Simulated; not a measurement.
Compare A (`BC(C)C=O`) with its isomer B (`BC1(O)CC1`).

Program: an electronic-structure code. Geometries: PBE0-D4/def2-TZVP. ΔE: electronic, gas phase. CBS: MP2 limit from def2 TZ/QZ plus the TZ coupled-cluster correction, frozen cores. Functionals use def2-TZVPP. B3LYP here is the variant with VWN-RPA as its local correlation; programs differ in this. One conformer a species, not always the lowest.

(1) Which is lower in electronic energy at CCSD(T)/CBS, and by how much? (Estimate.)

(2) Give E(B) − E(A) in kcal/mol with PBE0-D4, B2PLYP, CCSD(T)/def2-TZVPP, ωB97M-V, CCSD/def2-TZVPP, B3LYP-D4, PBE-D4. (An estimate is asked.)

Largest T1 diagnostic: 0.014.

## Answers

(1) Computed: A, by 12.4 kcal/mol.

(2) Computed: PBE0-D4 11.0, B2PLYP 14.4, CCSD(T)/def2-TZVPP 13.1, ωB97M-V 12.2, CCSD/def2-TZVPP 13.5, B3LYP-D4 14.9, PBE-D4 12.0. None reverses the order clearly.

From PBE to PBE0 (25 % exact exchange), in def2-TZVPP and without D4, E(B) − E(A) moves by −1.0 kcal/mol. In def2-TZVPP, CCSD(T) changes the Hartree–Fock value by −4.8 kcal/mol (the triples alone add −0.4 kcal/mol) and MP2 changes it by −6.5 kcal/mol.

Wall times of runs on species here (12 atoms): PBE-D4/def2-TZVPP single point (2 runs), 2.4 to 2.5 s each; CCSD(T)/def2-TZVPP single point (2 runs), 2.2 to 2.5 min each. They ran on 4 threads of Arm Neoverse V1. The hosts were shared, and the program was a development build.
